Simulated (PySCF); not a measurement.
C$_{6}$H$_{18}$Al$_{2}$, singlet, geometry from GFN2-xTB (such geometries of metal compounds can be far from the true shape). Base run: R2SCAN/STO-3G in PySCF.

Input for PySCF:
```python
from pyscf import gto, scf, dft

mol = gto.Mole()
mol.atom = '''
    Al    1.30599286   -0.08017043    0.01531952
    Al   -1.30736657    0.08023569    0.00588035
    C     0.00057268    1.71120232   -0.42557750
    H     0.86744926    2.19976684    0.04693203
    H    -0.82879450    2.41348977   -0.24263671
    H     0.18047921    1.76550910   -1.50893771
    C     1.89649840    0.01391851    1.91168288
    H     1.99810478   -0.96473637    2.39113939
    H     1.23044911    0.59948281    2.55325096
    H     2.88311713    0.48529869    1.98551552
    C     2.64066906   -0.01671190   -1.46120642
    H     3.37124156   -0.82816706   -1.36730248
    H     3.23062863    0.90714505   -1.45569230
    H     2.22105639   -0.10462188   -2.46943529
    C     0.00123207   -1.70726679   -0.44013061
    H    -0.86805000   -2.19964010    0.02397886
    H     0.82957574   -2.41122777   -0.25911420
    H    -0.17327223   -1.75234429   -1.52479733
    C    -1.90585777   -0.03170777    1.89851792
    H    -2.87645765   -0.53576786    1.96889671
    H    -2.04230282    0.94360784    2.37617745
    H    -1.22317578   -0.59380582    2.54360432
    C    -2.63190575    0.03050754   -1.48011790
    H    -3.22091924   -0.89390715   -1.48852803
    H    -2.20460380    0.12908879   -2.48414934
    H    -3.36391944    0.84032987   -1.38351006
'''
mol.basis = 'sto-3g'
mol.verbose = 4
mol.build()

mf = dft.RKS(mol)
mf.xc = 'r2scan'
mf.kernel()
```

Each row names what was changed in the base input (with any setting that the change needs).

| change | ΔE vs base (eV) | <S^2> | SCF cycles | outcome |
|---|---|---|---|---|
| base | 0.00 | 0.000 | 8 | converged |
| charge = 1; multiplicity = 4 | 15.29 | 3.763 | 28 | converged |
| charge = -1; multiplicity = 2 | 7.14 | 0.753 | 16 | converged |
| reference = unrestricted | 0.00 | 0.000 | 9 | converged |
| charge = 0; multiplicity = 5; reference = restricted open-shell | - | - | 50 | not converged |
| charge = 2; multiplicity = 1 | - | - | 29 | not converged |
| charge = 0; multiplicity = 5 | - | - | 21 | not converged |
| charge = 0; multiplicity = 3 | - | - | 40 | not converged |
| charge = 1; multiplicity = 2 | - | - | 17 | not converged |

Open shells are given as the SCF converged; they aren't shown to be the lowest states, and a large step between rows can be another state.

All states are at the same geometry, so the differences are vertical. Another spin state of an ion may lie lower. Anions depend strongly on diffuse functions, and one that lies above the neutral species isn't bound at this level. A row whose <S^2> is well above S(S+1) is a mixture of spin states.
